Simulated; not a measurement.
A geometry optimisation was started from the structure below. GeH3(tBu) (intended: SMILES C[C](C)(C)[GeH3]), all coordinates scaled by 1.25.

```xyz
17

Ge     0.9460     2.1063     0.2345
C     -0.0759    -0.1689    -0.0186
C     -0.3065    -0.9487     1.7051
C      1.0787    -1.2626    -1.0690
C     -1.7674    -0.0052    -0.8818
H      2.5140     2.0606     1.2623
H      1.4009     2.8540    -1.4242
H     -0.2244     3.3091     1.0730
H     -0.8796    -2.1807     1.6032
H      0.8937    -1.0864     2.3328
H     -1.1089    -0.1682     2.4827
H      2.3015    -1.3746    -0.4797
H      1.2486    -0.7270    -2.3094
H      0.5585    -2.5135    -1.2121
H     -1.6282     0.5853    -2.1018
H     -2.6151     0.7508    -0.1323
H     -2.3360    -1.2302    -1.0648
```
Charge 0, spin multiplicity 1.

**Question.** Where does a relaxation with PBE0/def2-TZVP, restricted take it?

**Answer.** After 12 energy evaluations the energy has fallen by 13.70 eV and the intended bonds are there. Against the start: Newly counted as bonds: Ge1–C2 (2.51 → 1.98 Å), Ge1–H6 (1.88 → 1.54 Å), Ge1–H7 (1.88 → 1.54 Å), Ge1–H8 (1.88 → 1.54 Å), C2–C3 (1.91 → 1.53 Å), C2–C4 (1.91 → 1.53 Å), C2–C5 (1.91 → 1.53 Å), C3–H9 (1.36 → 1.10 Å), and likewise all the other C–H bonds. The end point (C3v): minimum.

Final geometry:
```xyz
17

Ge     0.7514     1.6744     0.1868
C     -0.0558    -0.1243    -0.0139
C     -0.2575    -0.7341     1.3698
C      0.8833    -0.9999    -0.8375
C     -1.3988     0.0116    -0.7244
H      2.1127     1.5736     0.9039
H      0.9704     2.3207    -1.1959
H     -0.1746     2.5875     1.0154
H     -0.7044    -1.7320     1.2804
H      0.6882    -0.8454     1.9077
H     -0.9269    -0.1293     1.9879
H      1.8579    -1.1179    -0.3556
H      1.0500    -0.5901    -1.8377
H      0.4537    -2.0018    -0.9602
H     -1.2899     0.4472    -1.7216
H     -2.0974     0.6350    -0.1595
H     -1.8625    -0.9753    -0.8456
```

The multiplicity was held at 1; other spin states were not compared, and one may lie lower. Bonds are judged by distance (1.2 times the sum of covalent radii, 1.32 for bridging hydrogen, 1.5 where pieces are held stiffly; atoms across a flat four-ring of two O, N, S or halogen bridges, and doubly bridged s-block atoms, are not joined).
